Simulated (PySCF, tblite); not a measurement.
Species: C7H9ClSSi.
Numbering: `[CH:1]#[C:2][Si@@H:3]([Cl:4])[S:5]/[CH:6]=[CH:7]\[C:8](=[CH2:9])[CH3:10]` (hydrogens: H11 on C1; H12 on Si3; H13 on C6; H14 on C7; H15, H16 on C9; H17, H18, H19 on C10)

Cartesian coordinates in Å at the GFN2-xTB level; atoms count from 1:
```
atom  x, y, z in Å
C1     4.367    0.639   -0.292
C2     3.684   -0.346   -0.196
Si3    2.562   -1.805   -0.017
Cl4    3.248   -3.072    1.382
S5     0.636   -1.083    0.652
C6     0.337    0.188   -0.528
C7    -0.809    0.833   -0.766
C8    -2.125    0.679   -0.174
C9    -3.127    1.445   -0.613
C10   -2.343   -0.330    0.909
H11    4.980    1.490   -0.377
H12    2.404   -2.461   -1.309
H13    1.222    0.459   -1.082
H14   -0.758    1.599   -1.532
H15   -2.989    2.174   -1.394
H16   -4.121    1.365   -0.207
H17   -2.118   -1.332    0.546
H18   -1.685   -0.130    1.752
H19   -3.374   -0.303    1.252
```

Computed, not measured: PBE0/pcSseg-1 in PySCF (dipole) on a GFN2-xTB geometry, gas phase.

Masses are those of the commonest isotopes; rigid-rotor values at the optimised geometry. The values belong to one conformer with, in the numbering `[CH:1]#[C:2][Si@@H:3]([Cl:4])[S:5]/[CH:6]=[CH:7]\[C:8](=[CH2:9])[CH3:10]`, C2–Si3–S5–C6 51°, Si3–S5–C6–C7 167°, C6–C7–C8–C9 -179°.

**Question.** What are A, B and C (MHz)?

**Answer.** Ia = 304.03, Ib = 1303.83, Ic = 1554.30 u·Å²; 505379 MHz·u·Å²/I gives A = 1662, B = 387.6, C = 325.1 MHz.

**Question.** Classify the top.

**Answer.** A near-prolate asymmetric top. Ray's parameter κ = (2B − A − C)/(A − C) = -0.907; −1 is the prolate and +1 the oblate limit.

**Question.** Is it planar, by Δ = Ic − Ia − Ib?

**Answer.** Not planar: Δ = Ic − Ia − Ib = -53.56 u·Å². For a rigid frame Δ = −2 Σ m c², so Σ m c² = 26.78 u·Å² lies off the ab plane: 8.17 from hydrogen and 18.61 from heavier atoms. The atom farthest from that plane is 2.01 Å away.

**Question.** Give the other two planar moments, Paa and Pbb, and the rms extents of the mass along the axes.

**Answer.** Paa = Σ m a² = (Ib + Ic − Ia)/2 = 1277.05 and Pbb = Σ m b² = (Ia + Ic − Ib)/2 = 277.25 u·Å². With the mass M = 187.99 u, the rms extents √(P/M) along a, b and c are 2.61, 1.21, 0.38 Å.

**Question.** Predict some low-J microwave lines.

**Answer.** The dipole components are |μa| = 0.12 D, |μb| = 1.93 D, |μc| = 0.47 D. The squared components, which scale the intensities, stand as 0.00 : 1.00 : 0.06 (a : b : c). Some lines, for components of 0.1 D or more:

```
type  branch         J(Ka,Kc)   MHz  lower level (cm⁻¹)
   a       R  1(0,1) ← 0(0,0)   713               0.000
   c       Q  1(1,1) ← 1(0,1)  1275               0.024
   b       Q  1(1,0) ← 1(0,1)  1337               0.024
   a       R  2(1,1) ← 1(1,0)  1488               0.068
   b       R  1(1,1) ← 0(0,0)  1987               0.000
   b       R  2(1,2) ← 1(0,1)  2638               0.024
   c       R  2(1,1) ← 1(0,1)  2825               0.024
   b       R  2(2,1) ← 1(1,0)  5312               0.068
   c       R  2(2,0) ← 1(1,0)  5314               0.068
   b       R  2(2,0) ← 1(1,1)  5377               0.066
```

**Question.** Estimate the classical rotational partition function at 10 K, 50 K and 200 K.

**Answer.** Point group C1, symmetry number σ = 1; q = (√π/σ)·√((kT/h)³/(ABC)), k/h = 20836.6 MHz/K: 11600 at 10 K, 130000 at 50 K, 1040000 at 200 K.

Its GFN2-xTB frequencies are all real (lowest 22 cm⁻¹). These are rigid-rotor constants of the computed structure; measured ground-state constants (B0) also hold zero-point vibration. A rigid rotor knows nothing of internal rotation, which can split or shift real lines. Quadrupole hyperfine structure (35Cl) is left out.

Wall time with 19 atoms in the input: PBE0/pcSseg-1 NMR shielding in PySCF, 63 s, on one thread of Arm Neoverse V2. The hosts were shared with other jobs, which can slow a run.
